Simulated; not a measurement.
Reactions of `C=CN[SiH2]C`.

Gas-phase electronic energies from the program, PBE0-D4/def2-TZVP geometries. CCSD(T)/CBS is the MP2 limit (def2-TZVPP, def2-QZVPP) plus CCSD(T) − MP2 in def2-TZVPP, frozen cores. This one scheme is used for every species. For Se outer-core shells are correlated without core-valence functions, which leaves a few kJ/mol of doubt a bond. Scalar relativity is left out up to krypton. Each species was taken in one conformer, which may not be the lowest. Close contacts that the SMILES don't draw, and that count in the energies: Cl···B 2.14 Å in `S[SiH2]BCCl`; Cl···B 2.17 Å in `C[SiH2]BCCl`; Al···F 2.00 Å in `FC[S][AlH2]`.

(1) Order these by ΔE at CCSD(T)/CBS, lowest first. (An estimate is asked.)
A. `C=CN[SiH2]C` + `CC(=O)[SeH]` → `C[Se]C(C)=O` + `C=CN[SiH3]`
B. `C=CN[SiH2]C` + `CNBF` → `CN(C)BF` + `C=CN[SiH3]`
C. `C=CN[SiH2]C` + `S[SiH2]BCCl` → `C[SiH2]BCCl` + `C=CN[SiH2]S`
D. `C=CN[SiH2]C` → `C=C[SiH2]CN`
E. `C=CN[SiH2]C` + `FC[S][AlH2]` → `C=CN[SiH2][AlH2]` + `CSCF`
F. `C=CN[SiH2]C` → `C=C([SiH3])NC`
G. `C=CN[SiH2]C` + `N=C[SeH]` → `C=C/N=C\[SeH]` + `C[SiH2]N`

Largest T1 diagnostic: 0.016, for `C=CN[SiH2][AlH2]`.

## Answers

(1) G (-2.5 kcal/mol), C (+0.6 kcal/mol), A (+11.4 kcal/mol), B (+16.2 kcal/mol), D (+26.1 kcal/mol), E (+29.4 kcal/mol), F (+31.5 kcal/mol).

Wall-clock times of runs on species here: CCSD(T)/def2-TZVPP single point (17 runs), 3.6 s to 6.9 min each. They ran on 2 to 4 threads of various AMD EPYC, Arm Neoverse and Intel Xeon processors (where recorded), plus one NVIDIA H100 GPU for 3 of the runs. Some shared hosts and GPUs; development build.
